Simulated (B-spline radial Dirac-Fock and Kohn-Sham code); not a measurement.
**Core and valence levels of Md⁴⁴⁺**

System: Md⁴⁴⁺, configuration [Kr] 4d10 4f11; nuclear rms radius 5.8921 fm (A = 258).

The computed values come from a radial B-spline solver: ΔSCF Dirac-Fock with Breit, self-energy and vacuum polarisation, finite nucleus, configuration average. No correlation. Energies are counted from the vacuum level.

All terms are in eV, carry their sign (relaxation lowers the binding energy) and add up to the binding energy; ⟨r⟩ is the mean radius of the orbital in the initial state.

| subshell | −ε (Koopmans) | relaxation | Breit | QED | binding energy | ⟨r⟩ (bohr) |
| --- | --- | --- | --- | --- | --- | --- |
| K (1s) | 148449.1 | -89.81 | -668.10 | -359.12 | 147332.1 | 0.012 |
| L1 (2s) | 30378.0 | -44.92 | -88.18 | -63.48 | 30181.4 | 0.049 |
| L2 (2p1/2) | 29433.0 | -51.33 | -145.98 | -8.32 | 29227.4 | 0.039 |
| L3 (2p3/2) | 23263.1 | -43.33 | -71.87 | -9.08 | 23138.9 | 0.050 |
| M1 (3s) | 9238.8 | -18.47 | -19.07 | -15.00 | 9186.2 | 0.127 |
| M2 (3p1/2) | 8807.2 | -20.12 | -31.36 | -2.50 | 8753.2 | 0.119 |
| M3 (3p3/2) | 7328.4 | -16.36 | -14.82 | -2.64 | 7294.6 | 0.139 |
| M4 (3d3/2) | 6667.9 | -19.82 | -13.87 | 0.84 | 6635.1 | 0.119 |
| M5 (3d5/2) | 6387.3 | -18.61 | -9.51 | 0.18 | 6359.3 | 0.125 |
| N1 (4s) | 3675.9 | -3.86 | -5.53 | -4.37 | 3662.1 | 0.269 |
| N2 (4p1/2) | 3474.2 | -4.12 | -8.80 | -0.69 | 3460.6 | 0.265 |
| N3 (4p3/2) | 3043.9 | -2.95 | -3.94 | -0.77 | 3036.3 | 0.299 |
| N4 (4d3/2) | 2728.8 | -3.37 | -3.41 | 0.21 | 2722.2 | 0.290 |
| N5 (4d5/2) | 2650.1 | -3.01 | -2.23 | 0.03 | 2644.9 | 0.300 |
| N6,7 (4f) | 2239.7 | -3.77 | -0.85 | 0.18 | 2235.2 | 0.281 |

For the deepest level, K (1s), the Breit terms make up -0.453 % of the binding energy, QED -0.244 % and orbital relaxation -0.061 %.

Going to the tabulated ground configuration of the next ion removes an electron from N6,7 (4f), computed at 2235.2 eV. NIST lists 2110 ± 110 eV as the ionisation energy of this species (theoretical), -125.21 eV from the computed value. Where a p, d or f shell is open in either ion the computed value averages over both j values and all terms, while the table refers to the lowest levels; that difference holds spin-orbit splitting (largest in heavy or highly charged ions), term energies where several electrons share open shells, and correlation, and it can reach 10 % or more.
